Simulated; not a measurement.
Two structures of CH₆ClNOSi, closed shell, reached by relaxing down either side of one saddle point (PBE0-D4/def2-TZVP). Energies are electronic, without zero-point energy. Program: an electronic-structure code. Basis: def2-TZVPP and def2-QZVPP. Cores are frozen in the correlated methods. Extrapolation: Hartree–Fock as exp(−7.88 √X), correlation as X^−2.97. First:

Si1  (-0.617, 0.505, 0.949)
N2  (0.723, 0.161, -0.034)
C3  (0.831, -0.991, -0.906)
O4  (-1.998, 0.615, 0.084)
H5  (-1.988, 1.203, -0.675)
H6  (-0.949, -0.485, 1.991)
Cl7  (-0.129, 2.272, 1.886)
H8  (1.591, 0.634, 0.153)
H9  (1.448, -1.790, -0.480)
H10  (-0.163, -1.406, -1.091)
H11  (1.250, -0.716, -1.878)
(Å)

Second:

Si1  (-0.888, 0.440, 1.124)
N2  (0.455, 0.383, -0.263)
C3  (0.446, -0.915, -0.969)
O4  (-2.195, 0.066, 0.433)
H5  (0.191, 1.130, -0.903)
H6  (-0.205, -0.402, 2.140)
Cl7  (-0.482, 2.389, 1.724)
H8  (1.380, 0.612, 0.094)
H9  (0.767, -1.692, -0.277)
H10  (-0.581, -1.115, -1.270)
H11  (1.111, -0.896, -1.833)
(Å)

Problem. Which bonds change from the first to the second?

Solution. CH₆ClNOSi ([CH3][NH][SiH]([OH])[Cl]) → SiHClO ([O][SiH][Cl]) + CH₅N ([CH3][NH2]) (still joined by a long Si–N bond); bonds formed: N2–H5; bonds broken: O4–H5; bonds weakened to dative contacts: Si1–N2.

Problem. Give the saddle point's structure and its height above each. (To be estimated.)

Solution. By the calculation: 166.8 kJ/mol above the first and 68.6 kJ/mol above the second (CCSD(T) at an estimated basis limit (MP2 extrapolated from triple and quadruple zeta, plus CCSD(T) − MP2 in triple zeta)).
Si1  (-0.836, 0.549, 1.065)
N2  (0.322, 0.351, -0.355)
C3  (0.711, -0.968, -0.846)
O4  (-1.915, 1.015, 0.016)
H5  (-0.791, 0.786, -0.719)
H6  (-0.955, -0.720, 1.811)
Cl7  (-0.015, 1.910, 2.363)
H8  (1.079, 1.023, -0.409)
H9  (1.505, -1.407, -0.237)
H10  (-0.155, -1.630, -0.809)
H11  (1.050, -0.908, -1.881)
(Å)

T1 diagnostic: at most 0.014.

Labels in which every atom is bracketed show which atoms are joined, not bond orders.

For scale, one of the runs: CCSD(T)/def2-TZVPP, 261 basis functions, launched by `dft run in.yaml --threads 8 --pin off --events-out ev --progress --plain --max-ram 19148MiB`. The run took 87 s on 8 CPU threads of an Arm Neoverse V2 (shared host), with 6.2 GiB of host memory at its peak.
